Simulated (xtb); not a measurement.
C$_{3}$H$_{9}$O$_{2}$Si, charge -1, singlet, at a GFN2-xTB geometry (a state made from the parent by changing its charge); GFN1-xTB in xtb 6.7.1.

Input for xtb:
```
$ xtb mol.xyz --gfn 1 --chrg -1 --acc 1000 --json

# file mol.xyz
15

C      2.46842346     0.30477657     0.59119244
C      1.60192143     0.33709671    -0.66871802
O      0.34021329     0.81336480    -0.42774031
Si    -0.75926394    -0.26152185     0.29288622
C     -2.40721014     0.60949017    -0.10839282
O     -0.60552491    -1.73516665    -0.12118654
H      2.01365806    -0.38414541     1.29593960
H      3.48071133    -0.02387669     0.35682533
H      2.50533093     1.29449392     1.04310792
H      1.55114720    -0.68440977    -1.07387705
H      2.08005575     0.98685192    -1.42442120
H     -0.57932770     0.03223762     1.75778108
H     -3.19146877     0.13585944     0.47872011
H     -2.67694303     0.50066257    -1.15560617
H     -2.40978391     1.66986662     0.12804844
```

### Question
What does xtb print? Leave out banner, timings and long lists.

### Answer

```
   ID    Z sym.   atoms
    1    6 C      1, 2, 5
    2    8 O      3, 6
    3   14 Si     4
    4    1 H      7-15

           -------------------------------------------------
          |                Calculation Setup                |
           -------------------------------------------------

           -------------------------------------------------
          |                 G F N 1 - x T B                 |
           -------------------------------------------------

          ...................................................
          :                      SETUP                      :
          :.................................................:
          :  # basis functions                  48          :
          :  # atomic orbitals                  47          :
          :  # shells                           31          :
          :  # electrons                        38          :
          :  # halogen bonds                     0          :
          :  max. iterations                   250          :
          :  Hamiltonian                  GFN1-xTB          :
          :  restarted?                      false          :
          :  GBSA solvation                  false          :
          :  PC potential                    false          :
          :  electronic temp.          300.0000000     K    :
          :  accuracy                 1000.0000000          :
          :  -> integral cutoff          0.2000000E+02      :
          :  -> integral neglect         0.1000000E-04      :
          :  -> SCF convergence          0.1000000E-02 Eh   :
          :  -> wf. convergence          0.2000000E-01 e    :
          :  Broyden damping             0.4000000          :
          :  net charge                         -1          :
          :  unpaired electrons                  0          :
          ...................................................

 iter      E             dE          RMSdq      gap      omega  full diag
   1    -22.9993809 -0.229994E+02  0.791E+00    7.41       0.0  T
   2    -23.0478495 -0.484687E-01  0.473E+00    6.89       1.0  T
   3    -23.0478479  0.167488E-05  0.730E-01    6.18       1.0  T
   4    -23.0497269 -0.187903E-02  0.183E-01    6.25       1.0  T
   5    -23.0502904 -0.563521E-03  0.445E-02    6.31       1.0  T
   6    -23.0503087 -0.182825E-04  0.100E-02    6.33       2.6  T

   *** convergence criteria satisfied after 6 iterations ***

         :::::::::::::::::::::::::::::::::::::::::::::::::::::
         ::                     SUMMARY                     ::
         :::::::::::::::::::::::::::::::::::::::::::::::::::::
         :: total energy             -22.840716408806 Eh    ::
         :: gradient norm              0.037698932011 Eh/a0 ::
         :: HOMO-LUMO gap              6.331826956811 eV    ::
         ::.................................................::
         :: SCC energy               -23.050308708316 Eh    ::
         :: -> electrostatic           0.212438759229 Eh    ::
         :: repulsion energy           0.214772986305 Eh    ::
         :: dispersion energy         -0.005180686795 Eh    ::
         :: halogen bond corr.         0.000000000000 Eh    ::
         :: add. restraining           0.000000000000 Eh    ::
         :: total charge              -1.000000000000 e     ::
         :::::::::::::::::::::::::::::::::::::::::::::::::::::

           -------------------------------------------------
          |                Property Printout                |
           -------------------------------------------------

    * Orbital Energies and Occupations

         #    Occupation            Energy/Eh            Energy/eV
      -------------------------------------------------------------
         1        2.0000           -0.5737965             -15.6138
       ...           ...                  ...                  ...
         7        2.0000           -0.4041365             -10.9971
[...]
        17        2.0000           -0.2512839              -6.8378
        18        2.0000           -0.2465520              -6.7090
        19        2.0000           -0.2164584              -5.8901 (HOMO)
        20                          0.0162319               0.4417 (LUMO)
        21                          0.0487600               1.3268
        22                          0.0572556               1.5580
        23                          0.0725861               1.9752
        24                          0.0766557               2.0859
        25                          0.0996131               2.7106
        26                          0.1149468               3.1279
        27                          0.1159316               3.1547
        28                          0.1545958               4.2068
        29                          0.1711492               4.6572
        30                          0.1943877               5.2896
       ...                                ...                  ...
        47                          1.6395507              44.6144
      -------------------------------------------------------------
                  HL-Gap            0.2326904 Eh            6.3318 eV
             Fermi-level           -0.1001133 Eh           -2.7242 eV

  Mulliken/CM5 charges         n(s)   n(p)   n(d)
     1C    -0.10864 -0.25681   1.012  3.097  0.000
     2C     0.22974  0.15721   0.974  2.797  0.000
     3O    -0.47804 -0.54215   1.657  4.821  0.000
     4Si    0.31353  0.17611   0.955  1.706  1.025
     5C    -0.18328 -0.29435   0.994  3.189  0.000
     6O    -0.61794 -0.62912   1.689  4.929  0.000
     7H     0.04143  0.09839   0.959  0.000  0.000
     8H    -0.01328  0.03839   1.013  0.000  0.000
     9H     0.01019  0.06436   0.990  0.000  0.000
    10H     0.01010  0.07883   0.990  0.000  0.000
    11H    -0.03922  0.02306   1.039  0.000  0.000
    12H    -0.13778 -0.05392   1.138  0.000  0.000
    13H    -0.01217  0.04352   1.012  0.000  0.000
    14H    -0.00229  0.05342   1.002  0.000  0.000
    15H    -0.01233  0.04304   1.012  0.000  0.000

Wiberg/Mayer (AO) data.
largest (>0.10) Wiberg bond orders for each atom

 ---------------------------------------------------------------------------
     #   Z sym  total        # sym  WBO       # sym  WBO       # sym  WBO
 ---------------------------------------------------------------------------
     1   6 C    3.993 --     2 C    0.998     8 H    0.991     9 H    0.989
                             7 H    0.982
     2   6 C    3.947 --     1 C    0.998     3 O    0.984    11 H    0.974
                            10 H    0.969
     3   8 O    2.179 --     4 Si   1.064     2 C    0.984
     4  14 Si   5.092 --     6 O    2.041     3 O    1.064     5 C    0.950
                            12 H    0.928
     5   6 C    3.912 --    15 H    0.972    13 H    0.968    14 H    0.966
                             4 Si   0.950
     6   8 O    2.142 --     4 Si   2.041
     7   1 H    1.013 --     1 C    0.982
     8   1 H    1.010 --     1 C    0.991
     9   1 H    1.012 --     1 C    0.989
    10   1 H    1.026 --     2 C    0.969
    11   1 H    1.028 --     2 C    0.974
    12   1 H    0.982 --     4 Si   0.928
    13   1 H    1.009 --     5 C    0.968
    14   1 H    1.007 --     5 C    0.966
    15   1 H    1.008 --     5 C    0.972
 ---------------------------------------------------------------------------

Topologies differ in total number of bonds
Writing topology from bond orders to xtbtopo.mol

 dipole moment from electron density (au)
     X       Y       Z
   1.3217   1.5102  -0.0565  total (Debye):    5.103

           -------------------------------------------------
          | TOTAL ENERGY              -22.840716408806 Eh   |
          | GRADIENT NORM               0.037698932011 Eh/α |
          | HOMO-LUMO GAP               6.331826956811 eV   |
           -------------------------------------------------

normal termination of xtb
```
